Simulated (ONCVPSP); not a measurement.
**Cutoff test, lutetium, ONCV**

* Element: lutetium (Lu)
* Generator: ONCVPSP 4.0.1
* Type: optimised norm-conserving Vanderbilt (ONCV)
* Functional: PBE
* Relativity: scalar-relativistic
* Frozen core: [Kr] 4d10
* Valence charge: 25
* Reference configuration: 4f13.5 5s2 5p6 5d1.5 6s2
* Partial waves: 5s+6s: rc 2.00 bohr, ncon 4, nbas 8, qcut 5.2 1/bohr, 2 projectors; 5p: rc 2.20 bohr, ncon 5, nbas 9, qcut 7.2 1/bohr, 3 projectors, debl 1.2 Ha; 5d: rc 2.85 bohr, ncon 4, nbas 9, qcut 5.9 1/bohr, 2 projectors, debl 2.7 Ha; 4f: rc 0.75 bohr, ncon 4, nbas 9, qcut 20.7 1/bohr, local
* Local potential: the f channel
* Core correction: none

In the p channel the program set the typed energies aside and used -1.224, 0.250, 1.450 Ha.

**Question.** For each optimised wave give the share of its norm inside rc, the residual kinetic energy above qcut (Ha) and the cutoffs (Ha) for errors of 10, 1, 0.1 and 0.01 mHa per electron.

**Answer.**

| wave | norm inside rc | residual KE | 10 mHa | 1 mHa | 0.1 mHa | 0.01 mHa |
| --- | --- | --- | --- | --- | --- | --- |
| 5s | 0.969 | 4.5e-05 | 4.0 | 9.7 | 12.5 | 38.2 |
| 6s | 0.075 | 6.8e-05 | 3.4 | 9.5 | 13.2 | 34.5 |
| 5p | 0.936 | 3.3e-07 | 7.0 | 11.4 | 18.5 | 21.9 |
| p projector 2 | 0.137 | 4.0e-07 | 6.4 | 9.6 | 18.2 | 21.9 |
| p projector 3 | 0.179 | 1.6e-06 | 7.0 | 15.2 | 20.2 | 23.6 |
| 5d | 0.643 | 1.3e-08 | 7.3 | 9.9 | 12.0 | 13.7 |
| d projector 2 | 0.212 | 4.6e-07 | 9.9 | 12.2 | 13.8 | 15.5 |
| 4f | 0.653 | 1.7e-04 | 175.9 | 197.7 | 260.9 | 626.1 |

The occupied waves need 198 Ha and 261 Ha for 1 and 0.1 mHa. Note: ghosts flagged at negative energy: s at -1002.4 eV, s at -4.9 eV, p at -484.7 eV, d at -628.8 eV; no localised positive-energy state flagged. A true bound ghost makes a file unfit for plane-wave use. 4 of 4 tests not solved or not reliable.

Run time: the ONCVPSP run behind this needed 5.7 s (wall time) on one thread (processor not recorded).
